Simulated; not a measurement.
Born–Oppenheimer molecular dynamics of C$_{2}$H$_{9}$AlClN (14 atoms, charge 0, multiplicity 1). It starts from a rough guess of a transition structure, not a stationary point.

Level of theory: UKS B3LYP-D4/STO-3G.

```
ensemble                      : NVE (velocity Verlet)
time step                     : 0.5 fs
steps asked                   : 150
starting velocities drawn for : 600 K
seed                          : 246330
```

Frames 0.5 fs apart, positions in Å, forces in eV/Å.

Velocities at 20.0 fs (Å/ps):

```
Al 12.58 10.73 -5.80
Cl -9.33 -2.08 4.85
H -0.42 23.64 -32.98
H -5.11 -15.07 -31.27
H 77.89 -40.25 -18.75
N -5.32 6.43 -2.47
C -1.21 -9.83 -2.12
C -1.70 -7.89 1.97
H -2.65 -9.89 2.09
H 18.51 -22.28 3.84
H 11.29 11.08 -17.06
H 11.53 -29.67 50.07
H -1.35 -8.88 38.82
H -9.43 -0.83 26.18
```

```xyz
14
Properties=species:S:1:pos:R:3:forces:R:3 time_fs=20.0 energy_less_start_eV=-0.833 T=1134
Al 0.073 -1.780 0.579 1.56 0.07 -0.80
Cl 2.381 -1.549 -0.099 -1.82 -0.45 0.91
H -0.550 -2.851 -0.217 -0.28 -0.31 -0.25
H -0.146 -1.349 1.961 0.05 -0.53 0.96
H 1.102 -0.179 -0.105 0.99 0.92 -1.74
N 0.042 0.016 -0.135 -0.58 1.71 1.88
C -0.084 1.166 1.035 -1.08 -0.78 -3.78
C -0.578 0.556 -1.466 -0.41 0.76 2.27
H -1.087 1.563 0.859 -0.49 0.19 0.49
H 0.603 1.952 0.727 0.66 0.39 0.22
H 0.042 0.865 2.071 0.33 -0.82 0.29
H -1.637 0.769 -1.222 0.07 -0.02 -0.07
H -0.580 -0.114 -2.304 0.49 -1.45 -0.58
H -0.137 1.498 -1.810 0.52 0.33 0.21
14
Properties=species:S:1:pos:R:3:forces:R:3 time_fs=20.5 energy_less_start_eV=-0.853 T=1148
Al 0.079 -1.774 0.576 1.30 -0.11 -1.20
Cl 2.376 -1.550 -0.097 -1.64 -0.46 0.87
H -0.551 -2.839 -0.234 -0.19 -0.23 -0.17
H -0.148 -1.357 1.946 0.02 -0.44 1.30
H 1.142 -0.199 -0.116 -0.37 1.19 -1.62
N 0.039 0.019 -0.136 0.96 1.17 1.90
C -0.085 1.161 1.034 -0.97 -0.54 -4.14
C -0.579 0.552 -1.465 -0.42 1.08 2.91
H -1.089 1.558 0.861 -0.42 0.23 0.49
H 0.613 1.941 0.729 0.52 0.41 0.22
H 0.048 0.870 2.063 0.33 -0.98 0.64
H -1.631 0.754 -1.197 -0.09 0.06 -0.23
H -0.580 -0.120 -2.285 0.48 -1.74 -1.07
H -0.141 1.498 -1.796 0.49 0.36 0.09
14
Properties=species:S:1:pos:R:3:forces:R:3 time_fs=21.0 energy_less_start_eV=-0.829 T=1134
Al 0.085 -1.769 0.573 1.04 -0.26 -1.55
Cl 2.371 -1.551 -0.094 -1.45 -0.47 0.83
H -0.552 -2.828 -0.251 -0.10 -0.14 -0.07
H -0.151 -1.366 1.935 0.01 -0.38 1.57
H 1.182 -0.215 -0.131 -1.35 1.39 -1.44
N 0.036 0.023 -0.137 2.11 0.70 1.87
C -0.086 1.156 1.032 -0.82 -0.29 -4.35
C -0.580 0.549 -1.463 -0.43 1.29 3.35
H -1.092 1.554 0.864 -0.33 0.27 0.49
H 0.624 1.932 0.732 0.34 0.39 0.22
H 0.054 0.872 2.057 0.32 -1.11 0.87
H -1.625 0.739 -1.172 -0.24 0.14 -0.39
H -0.579 -0.131 -2.269 0.46 -1.87 -1.37
H -0.144 1.499 -1.783 0.43 0.34 -0.03
14
Properties=species:S:1:pos:R:3:forces:R:3 time_fs=21.5 energy_less_start_eV=-0.793 T=1112
Al 0.092 -1.763 0.570 0.78 -0.38 -1.83
Cl 2.366 -1.552 -0.092 -1.24 -0.49 0.78
H -0.553 -2.818 -0.269 0.01 -0.04 0.03
H -0.153 -1.377 1.927 0.00 -0.34 1.76
H 1.218 -0.228 -0.150 -2.03 1.52 -1.24
N 0.034 0.027 -0.137 2.95 0.29 1.80
C -0.087 1.150 1.028 -0.64 -0.04 -4.37
C -0.581 0.545 -1.461 -0.43 1.33 3.52
H -1.096 1.551 0.868 -0.23 0.29 0.48
H 0.636 1.923 0.735 0.13 0.34 0.23
H 0.062 0.872 2.052 0.28 -1.18 0.94
H -1.620 0.725 -1.149 -0.38 0.22 -0.55
H -0.577 -0.146 -2.256 0.45 -1.80 -1.42
H -0.146 1.501 -1.769 0.36 0.28 -0.13
14
Properties=species:S:1:pos:R:3:forces:R:3 time_fs=22.0 energy_less_start_eV=-0.769 T=1097
Al 0.099 -1.758 0.566 0.53 -0.47 -1.99
Cl 2.361 -1.553 -0.089 -1.04 -0.51 0.73
H -0.554 -2.807 -0.286 0.10 0.06 0.13
H -0.155 -1.387 1.924 0.00 -0.33 1.83
H 1.249 -0.237 -0.172 -2.49 1.61 -1.01
N 0.033 0.030 -0.138 3.55 -0.05 1.71
C -0.088 1.145 1.024 -0.43 0.17 -4.18
C -0.582 0.542 -1.458 -0.44 1.19 3.42
H -1.100 1.548 0.873 -0.11 0.29 0.47
H 0.649 1.915 0.739 -0.09 0.27 0.23
H 0.070 0.869 2.050 0.22 -1.19 0.84
H -1.616 0.711 -1.127 -0.49 0.28 -0.71
H -0.573 -0.165 -2.246 0.42 -1.51 -1.24
H -0.147 1.503 -1.756 0.27 0.18 -0.22
14
Properties=species:S:1:pos:R:3:forces:R:3 time_fs=22.5 energy_less_start_eV=-0.764 T=1093
Al 0.105 -1.753 0.563 0.28 -0.54 -2.03
Cl 2.356 -1.554 -0.086 -0.86 -0.53 0.68
H -0.555 -2.796 -0.303 0.19 0.15 0.22
H -0.158 -1.399 1.925 0.02 -0.34 1.78
H 1.274 -0.242 -0.196 -2.80 1.67 -0.78
N 0.032 0.034 -0.137 3.98 -0.34 1.59
C -0.089 1.140 1.020 -0.19 0.34 -3.79
C -0.583 0.539 -1.454 -0.44 0.89 3.10
H -1.105 1.546 0.879 0.01 0.29 0.45
H 0.661 1.908 0.743 -0.31 0.21 0.23
H 0.079 0.862 2.049 0.13 -1.15 0.58
H -1.613 0.698 -1.106 -0.58 0.34 -0.85
H -0.569 -0.188 -2.240 0.39 -1.04 -0.88
H -0.148 1.506 -1.743 0.17 0.06 -0.30
14
Properties=species:S:1:pos:R:3:forces:R:3 time_fs=23.0 energy_less_start_eV=-0.776 T=1100
Al 0.112 -1.748 0.559 0.05 -0.59 -1.93
Cl 2.351 -1.556 -0.084 -0.70 -0.54 0.62
H -0.556 -2.785 -0.319 0.26 0.23 0.31
H -0.160 -1.412 1.930 0.06 -0.38 1.61
H 1.292 -0.243 -0.222 -3.01 1.68 -0.54
N 0.031 0.038 -0.137 4.28 -0.57 1.45
C -0.090 1.135 1.014 0.07 0.48 -3.24
C -0.584 0.537 -1.449 -0.45 0.49 2.65
H -1.109 1.544 0.886 0.13 0.27 0.41
H 0.673 1.901 0.748 -0.50 0.15 0.21
H 0.088 0.854 2.050 0.02 -1.07 0.22
H -1.611 0.685 -1.088 -0.63 0.38 -0.98
H -0.564 -0.213 -2.235 0.34 -0.46 -0.42
H -0.148 1.509 -1.731 0.07 -0.08 -0.36
14
Properties=species:S:1:pos:R:3:forces:R:3 time_fs=23.5 energy_less_start_eV=-0.797 T=1114
Al 0.119 -1.742 0.555 -0.16 -0.64 -1.71
Cl 2.346 -1.557 -0.081 -0.57 -0.53 0.57
H -0.555 -2.774 -0.335 0.32 0.30 0.37
H -0.163 -1.425 1.939 0.11 -0.42 1.34
H 1.304 -0.241 -0.249 -3.13 1.67 -0.30
N 0.032 0.042 -0.136 4.49 -0.74 1.28
C -0.092 1.130 1.008 0.33 0.58 -2.58
C -0.586 0.534 -1.444 -0.47 0.06 2.16
H -1.113 1.544 0.895 0.24 0.24 0.37
H 0.683 1.894 0.754 -0.68 0.11 0.19
H 0.097 0.842 2.052 -0.10 -0.97 -0.20
H -1.611 0.674 -1.072 -0.65 0.41 -1.10
H -0.558 -0.239 -2.232 0.29 0.14 0.05
H -0.147 1.512 -1.720 -0.03 -0.22 -0.41
14
Properties=species:S:1:pos:R:3:forces:R:3 time_fs=24.0 energy_less_start_eV=-0.827 T=1134
Al 0.125 -1.737 0.551 -0.33 -0.69 -1.40
Cl 2.341 -1.558 -0.078 -0.47 -0.51 0.51
H -0.555 -2.762 -0.350 0.36 0.34 0.42
H -0.165 -1.440 1.952 0.17 -0.46 0.99
H 1.307 -0.234 -0.278 -3.19 1.63 -0.07
N 0.033 0.045 -0.135 4.61 -0.87 1.07
C -0.093 1.125 1.001 0.58 0.66 -1.87
C -0.587 0.531 -1.439 -0.50 -0.34 1.68
H -1.117 1.543 0.904 0.34 0.20 0.31
H 0.692 1.888 0.759 -0.81 0.09 0.16
H 0.106 0.828 2.053 -0.22 -0.84 -0.62
H -1.613 0.663 -1.058 -0.63 0.42 -1.20
H -0.551 -0.265 -2.228 0.23 0.71 0.47
H -0.147 1.514 -1.710 -0.12 -0.35 -0.45
14
Properties=species:S:1:pos:R:3:forces:R:3 time_fs=24.5 energy_less_start_eV=-0.868 T=1160
Al 0.132 -1.732 0.547 -0.48 -0.76 -1.02
Cl 2.335 -1.559 -0.075 -0.41 -0.46 0.46
H -0.553 -2.749 -0.364 0.37 0.37 0.45
H -0.166 -1.455 1.966 0.24 -0.50 0.60
H 1.304 -0.224 -0.306 -3.19 1.57 0.18
N 0.035 0.048 -0.134 4.65 -0.96 0.82
C -0.094 1.121 0.994 0.80 0.73 -1.15
C -0.589 0.529 -1.433 -0.55 -0.68 1.26
H -1.119 1.544 0.914 0.41 0.15 0.24
H 0.698 1.882 0.766 -0.90 0.10 0.12
H 0.115 0.813 2.053 -0.33 -0.71 -0.99
H -1.616 0.654 -1.048 -0.58 0.43 -1.28
H -0.544 -0.289 -2.224 0.17 1.19 0.80
H -0.147 1.515 -1.701 -0.20 -0.46 -0.49
14
Properties=species:S:1:pos:R:3:forces:R:3 time_fs=25.0 energy_less_start_eV=-0.926 T=1198
Al 0.139 -1.727 0.543 -0.59 -0.85 -0.60
Cl 2.330 -1.561 -0.072 -0.36 -0.41 0.40
H -0.550 -2.735 -0.376 0.37 0.39 0.46
H -0.167 -1.472 1.982 0.30 -0.52 0.19
H 1.292 -0.209 -0.333 -3.14 1.49 0.42
N 0.037 0.051 -0.133 4.61 -0.99 0.54
C -0.095 1.116 0.986 0.99 0.78 -0.47
C -0.591 0.526 -1.427 -0.62 -0.94 0.91
H -1.121 1.544 0.924 0.47 0.09 0.16
H 0.703 1.877 0.772 -0.94 0.12 0.06
H 0.122 0.795 2.050 -0.43 -0.59 -1.28
H -1.620 0.645 -1.040 -0.51 0.42 -1.33
H -0.536 -0.311 -2.217 0.10 1.56 1.03
H -0.148 1.515 -1.694 -0.27 -0.55 -0.51
14
Properties=species:S:1:pos:R:3:forces:R:3 time_fs=25.5 energy_less_start_eV=-1.008 T=1251
Al 0.145 -1.722 0.538 -0.65 -0.95 -0.16
Cl 2.325 -1.562 -0.070 -0.32 -0.36 0.35
H -0.547 -2.720 -0.388 0.35 0.38 0.45
H -0.167 -1.490 1.999 0.36 -0.52 -0.21
H 1.273 -0.192 -0.360 -3.02 1.40 0.66
N 0.041 0.054 -0.132 4.46 -0.99 0.23
C -0.096 1.111 0.979 1.14 0.82 0.17
C -0.593 0.523 -1.421 -0.70 -1.12 0.63
H -1.122 1.545 0.935 0.51 0.02 0.07
H 0.705 1.871 0.779 -0.93 0.17 0.01
H 0.129 0.776 2.044 -0.51 -0.47 -1.48
H -1.626 0.638 -1.036 -0.41 0.40 -1.35
H -0.529 -0.329 -2.208 0.04 1.82 1.16
H -0.149 1.514 -1.687 -0.32 -0.60 -0.53
```

Of the whole run (75 fs, mean temperature of the second half 1083 K): The conserved energy stayed within 0.6 meV per atom of its start (net change -0.1 meV per atom), so the integration is sound. The system heated up, since it started high on the potential surface and ran downhill. A run of 0.075 ps of so small a system gives no equilibrium averages. The orbitals stay closed-shell, which can raise the energy where a bond breaks towards radicals; this wasn't checked here. Limits of this set-up: minimal basis.

The run took 8.9 min on 1 thread of Intel(R) Xeon(R) Platinum 8488C (Sapphire Rapids), on a shared host, peak memory 0.17 GiB.
